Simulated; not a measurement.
## Molecular dynamics of C2H8AlN

Input:

```yaml
crystal:
  periodic: [false, false, false]
  atoms:
    - { symbol: Al, position_ang: [-0.3136, 0.3484, -0.0318] }
    - { symbol: "N", position_ang: [1.0044, -1.4589, 0.0506] }
    - { symbol: C, position_ang: [-1.5694, -1.0435, -0.449] }
    - { symbol: H, position_ang: [-0.3056, -1.6091, -0.2602] }
    - { symbol: C, position_ang: [0.4967, 2.1425, 0.33] }
    - { symbol: H, position_ang: [1.2789, -1.8458, 0.9445] }
    - { symbol: H, position_ang: [1.7444, -1.6757, -0.6052] }
    - { symbol: H, position_ang: [-2.3482, -1.2889, 0.2736] }
    - { symbol: H, position_ang: [-1.9957, -1.1001, -1.4501] }
    - { symbol: H, position_ang: [1.3053, 2.0842, 1.0703] }
    - { symbol: H, position_ang: [0.9386, 2.5788, -0.5763] }
    - { symbol: H, position_ang: [-0.2358, 2.8682, 0.7036] }
magnetization:
  spin_polarized: true
basis:
  gaussian: { orbitals: "6-31G" }
hamiltonian:
  xc: pbe
md:
  timestep: 0.5
  n_steps: 150
  ensemble: nve
  temperature: 600.0
  initial_velocities: maxwell_boltzmann
  seed: 436836
```

Launched with:

```bash
$ dft run input.yaml --threads 1 --pin off --max-ram 2048MiB --backend cpu --events-out ev --progress --plain --runs-dir out
```

It starts from a rough guess of a transition structure, not a stationary point.

Output, in part (one step line in 3, the closing report, with atoms numbered from 0):

```
md step     0: t =     0.00 fs  T =   600.0 K  F+E_penalty+E_count = -10279.37474879 eV  E_kin = 0.775560 eV  conserved = -10278.59918879 eV  (28 SCF iters)
md step     3: t =     1.50 fs  T =   447.7 K  F+E_penalty+E_count = -10279.17241290 eV  E_kin = 0.578757 eV  conserved = -10278.59365630 eV  (26 SCF iters)
md step     6: t =     3.00 fs  T =   484.2 K  F+E_penalty+E_count = -10279.21947609 eV  E_kin = 0.625940 eV  conserved = -10278.59353633 eV  (27 SCF iters)
md step     9: t =     4.50 fs  T =   743.9 K  F+E_penalty+E_count = -10279.55933077 eV  E_kin = 0.961519 eV  conserved = -10278.59781204 eV  (26 SCF iters)
md step    12: t =     6.00 fs  T =   846.5 K  F+E_penalty+E_count = -10279.69053025 eV  E_kin = 1.094188 eV  conserved = -10278.59634200 eV  (26 SCF iters)
md step    15: t =     7.50 fs  T =   875.0 K  F+E_penalty+E_count = -10279.72683777 eV  E_kin = 1.131026 eV  conserved = -10278.59581201 eV  (25 SCF iters)
md step    18: t =     9.00 fs  T =   975.4 K  F+E_penalty+E_count = -10279.85443458 eV  E_kin = 1.260830 eV  conserved = -10278.59360458 eV  (25 SCF iters)
md step    21: t =    10.50 fs  T =  1247.7 K  F+E_penalty+E_count = -10280.21284585 eV  E_kin = 1.612738 eV  conserved = -10278.60010758 eV  (28 SCF iters)
md step    24: t =    12.00 fs  T =  1221.6 K  F+E_penalty+E_count = -10280.17723678 eV  E_kin = 1.579046 eV  conserved = -10278.59819035 eV  (26 SCF iters)
md step    27: t =    13.50 fs  T =  1064.1 K  F+E_penalty+E_count = -10279.96849801 eV  E_kin = 1.375481 eV  conserved = -10278.59301738 eV  (26 SCF iters)
md step    30: t =    15.00 fs  T =  1190.3 K  F+E_penalty+E_count = -10280.13583997 eV  E_kin = 1.538550 eV  conserved = -10278.59729020 eV  (26 SCF iters)
md step    33: t =    16.50 fs  T =  1290.8 K  F+E_penalty+E_count = -10280.26516158 eV  E_kin = 1.668534 eV  conserved = -10278.59662748 eV  (25 SCF iters)
md step    36: t =    18.00 fs  T =  1324.3 K  F+E_penalty+E_count = -10280.30889338 eV  E_kin = 1.711812 eV  conserved = -10278.59708188 eV  (25 SCF iters)
md step    39: t =    19.50 fs  T =  1297.9 K  F+E_penalty+E_count = -10280.27280010 eV  E_kin = 1.677617 eV  conserved = -10278.59518348 eV  (26 SCF iters)
md step    42: t =    21.00 fs  T =  1472.4 K  F+E_penalty+E_count = -10280.49791835 eV  E_kin = 1.903235 eV  conserved = -10278.59468366 eV  (24 SCF iters)
md step    45: t =    22.50 fs  T =  1791.9 K  F+E_penalty+E_count = -10280.91885035 eV  E_kin = 2.316269 eV  conserved = -10278.60258178 eV  (25 SCF iters)
md step    48: t =    24.00 fs  T =  1681.6 K  F+E_penalty+E_count = -10280.76855014 eV  E_kin = 2.173690 eV  conserved = -10278.59485985 eV  (25 SCF iters)
md step    51: t =    25.50 fs  T =  1660.5 K  F+E_penalty+E_count = -10280.74182031 eV  E_kin = 2.146387 eV  conserved = -10278.59543309 eV  (24 SCF iters)
md step    54: t =    27.00 fs  T =  1764.5 K  F+E_penalty+E_count = -10280.87848527 eV  E_kin = 2.280753 eV  conserved = -10278.59773262 eV  (25 SCF iters)
md step    57: t =    28.50 fs  T =  1744.5 K  F+E_penalty+E_count = -10280.85264841 eV  E_kin = 2.254948 eV  conserved = -10278.59770031 eV  (25 SCF iters)
md step    60: t =    30.00 fs  T =  1581.4 K  F+E_penalty+E_count = -10280.64080569 eV  E_kin = 2.044096 eV  conserved = -10278.59670953 eV  (25 SCF iters)
md step    63: t =    31.50 fs  T =  1538.1 K  F+E_penalty+E_count = -10280.57953714 eV  E_kin = 1.988132 eV  conserved = -10278.59140473 eV  (25 SCF iters)
md step    66: t =    33.00 fs  T =  1917.3 K  F+E_penalty+E_count = -10281.08133874 eV  E_kin = 2.478280 eV  conserved = -10278.60305838 eV  (25 SCF iters)
md step    69: t =    34.50 fs  T =  1902.2 K  F+E_penalty+E_count = -10281.05591467 eV  E_kin = 2.458734 eV  conserved = -10278.59718074 eV  (25 SCF iters)
md step    72: t =    36.00 fs  T =  1891.2 K  F+E_penalty+E_count = -10281.03760775 eV  E_kin = 2.444567 eV  conserved = -10278.59304123 eV  (25 SCF iters)
md step    75: t =    37.50 fs  T =  2218.2 K  F+E_penalty+E_count = -10281.46733062 eV  E_kin = 2.867305 eV  conserved = -10278.60002572 eV  (25 SCF iters)
md step    78: t =    39.00 fs  T =  2287.6 K  F+E_penalty+E_count = -10281.55537469 eV  E_kin = 2.956978 eV  conserved = -10278.59839712 eV  (25 SCF iters)
md step    81: t =    40.50 fs  T =  2144.5 K  F+E_penalty+E_count = -10281.36836154 eV  E_kin = 2.772018 eV  conserved = -10278.59634390 eV  (25 SCF iters)
md step    84: t =    42.00 fs  T =  2018.9 K  F+E_penalty+E_count = -10281.20459876 eV  E_kin = 2.609597 eV  conserved = -10278.59500165 eV  (25 SCF iters)
md step    87: t =    43.50 fs  T =  2047.5 K  F+E_penalty+E_count = -10281.24428770 eV  E_kin = 2.646599 eV  conserved = -10278.59768904 eV  (29 SCF iters)
md step    90: t =    45.00 fs  T =  1977.7 K  F+E_penalty+E_count = -10281.15673976 eV  E_kin = 2.556412 eV  conserved = -10278.60032731 eV  (25 SCF iters)
md step    93: t =    46.50 fs  T =  1681.1 K  F+E_penalty+E_count = -10280.76512735 eV  E_kin = 2.172956 eV  conserved = -10278.59217174 eV  (25 SCF iters)
md step    96: t =    48.00 fs  T =  1751.4 K  F+E_penalty+E_count = -10280.86058231 eV  E_kin = 2.263894 eV  conserved = -10278.59668870 eV  (25 SCF iters)
md step    99: t =    49.50 fs  T =  1892.8 K  F+E_penalty+E_count = -10281.04473028 eV  E_kin = 2.446609 eV  conserved = -10278.59812147 eV  (25 SCF iters)
md step   102: t =    51.00 fs  T =  1851.3 K  F+E_penalty+E_count = -10280.99047100 eV  E_kin = 2.392929 eV  conserved = -10278.59754151 eV  (25 SCF iters)
md step   105: t =    52.50 fs  T =  1670.5 K  F+E_penalty+E_count = -10280.75599872 eV  E_kin = 2.159247 eV  conserved = -10278.59675199 eV  (25 SCF iters)
md step   108: t =    54.00 fs  T =  1538.9 K  F+E_penalty+E_count = -10280.58187387 eV  E_kin = 1.989158 eV  conserved = -10278.59271565 eV  (25 SCF iters)
md step   111: t =    55.50 fs  T =  1695.3 K  F+E_penalty+E_count = -10280.79259483 eV  E_kin = 2.191381 eV  conserved = -10278.60121372 eV  (28 SCF iters)
md step   114: t =    57.00 fs  T =  1499.8 K  F+E_penalty+E_count = -10280.53824170 eV  E_kin = 1.938694 eV  conserved = -10278.59954738 eV  (25 SCF iters)
md step   117: t =    58.50 fs  T =  1145.8 K  F+E_penalty+E_count = -10280.07217840 eV  E_kin = 1.481005 eV  conserved = -10278.59117387 eV  (25 SCF iters)
md step   120: t =    60.00 fs  T =  1253.9 K  F+E_penalty+E_count = -10280.21901288 eV  E_kin = 1.620779 eV  conserved = -10278.59823360 eV  (26 SCF iters)
md step   123: t =    61.50 fs  T =  1303.3 K  F+E_penalty+E_count = -10280.28318852 eV  E_kin = 1.684631 eV  conserved = -10278.59855724 eV  (25 SCF iters)
md step   126: t =    63.00 fs  T =  1134.5 K  F+E_penalty+E_count = -10280.06218603 eV  E_kin = 1.466447 eV  conserved = -10278.59573868 eV  (25 SCF iters)
md step   129: t =    64.50 fs  T =  1078.2 K  F+E_penalty+E_count = -10279.98553698 eV  E_kin = 1.393731 eV  conserved = -10278.59180629 eV  (25 SCF iters)
md step   132: t =    66.00 fs  T =  1400.8 K  F+E_penalty+E_count = -10280.40970135 eV  E_kin = 1.810647 eV  conserved = -10278.59905400 eV  (25 SCF iters)
md step   135: t =    67.50 fs  T =  1515.1 K  F+E_penalty+E_count = -10280.55931485 eV  E_kin = 1.958472 eV  conserved = -10278.60084271 eV  (25 SCF iters)
md step   138: t =    69.00 fs  T =  1271.6 K  F+E_penalty+E_count = -10280.23710086 eV  E_kin = 1.643622 eV  conserved = -10278.59347882 eV  (25 SCF iters)
md step   141: t =    70.50 fs  T =  1274.5 K  F+E_penalty+E_count = -10280.24257407 eV  E_kin = 1.647354 eV  conserved = -10278.59521959 eV  (25 SCF iters)
md step   144: t =    72.00 fs  T =  1417.7 K  F+E_penalty+E_count = -10280.43186137 eV  E_kin = 1.832574 eV  conserved = -10278.59928786 eV  (25 SCF iters)
md step   147: t =    73.50 fs  T =  1284.2 K  F+E_penalty+E_count = -10280.25793877 eV  E_kin = 1.659986 eV  conserved = -10278.59795268 eV  (25 SCF iters)
md step   150: t =    75.00 fs  T =  1021.1 K  F+E_penalty+E_count = -10279.91260583 eV  E_kin = 1.319891 eV  conserved = -10278.59271439 eV  (28 SCF iters)
Total energy: -10279.91264579 eV, -377.7798217576 hartree
Atom 0 at    -0.029910    -0.302201    -0.049832 Å, force    -2.073872     3.356429     0.096519 eV/Å
Atom 1 at     1.623132    -0.907749     0.076684 Å, force     2.505417    -0.528070    -2.099075 eV/Å
Atom 2 at    -2.034184    -0.211468    -0.424378 Å, force    -1.106414     1.477843     2.811852 eV/Å
Atom 3 at    -2.685277    -0.868199    -0.870527 Å, force    -1.324213    -2.958457    -1.596780 eV/Å
Atom 4 at    -0.057899     1.737354     0.309273 Å, force    -0.787706     1.432773     0.741986 eV/Å
Atom 5 at     2.235931    -0.698870    -0.804464 Å, force    -1.201061    -0.633281     1.880441 eV/Å
Atom 6 at     2.235658    -0.987536     0.886970 Å, force    -0.185492    -0.247641     0.033553 eV/Å
Atom 7 at    -2.776702     0.021727     0.552641 Å, force     2.358922    -0.264318    -1.660519 eV/Å
Atom 8 at    -2.201196     0.682471    -1.060219 Å, force     0.680032     0.323356     0.252711 eV/Å
Atom 9 at    -0.906229     1.789074     1.119469 Å, force     0.884671     0.068598    -1.078672 eV/Å
Atom 10 at     0.819771     2.199997     0.849006 Å, force    -0.252884    -0.380595    -0.502511 eV/Å
Atom 11 at    -0.384880     2.542498    -0.498871 Å, force     0.502600    -1.646636     1.120495 eV/Å
Dipole moment:     0.134565    -0.204506    -0.025272 e Å
```

All steps were run. The conserved energy stayed within 0.67 meV per atom of its start (net change 0.54 meV per atom), so the integration is sound. The kinetic energy rose, since the run started high on the potential surface and went downhill. A run of 0.075 ps of so small a system gives no equilibrium averages. The orbitals were unrestricted but ended closed-shell. Limits of this set-up: no polarisation functions.

The planned step would form N2–H4 and break Al1–N2, C3–H4. These pairs go: N2–H4 1.35 → 4.41 Å, Al1–N2 2.24 → 1.76 Å, C3–H4 1.40 → 1.03 Å. In the last frame they stand as before the step (other bonds may differ from the relaxed reactants and products). It ends as one piece, C2H8AlN. Pairs count as bonded within 1.25 times the sum of covalent radii (0.12 Å more for H–H).

Last frame:

```xyz
12
Properties=species:S:1:pos:R:3
Al -0.030 -0.302 -0.050
N 1.623 -0.908 0.077
C -2.034 -0.211 -0.424
H -2.685 -0.868 -0.871
C -0.058 1.737 0.309
H 2.236 -0.699 -0.804
H 2.236 -0.988 0.887
H -2.777 0.022 0.553
H -2.201 0.682 -1.060
H -0.906 1.789 1.119
H 0.820 2.200 0.849
H -0.385 2.542 -0.499
```

Time of the run: 7.7 min on 1 thread of Arm Neoverse V2 (shared host), peak memory 0.13 GiB.
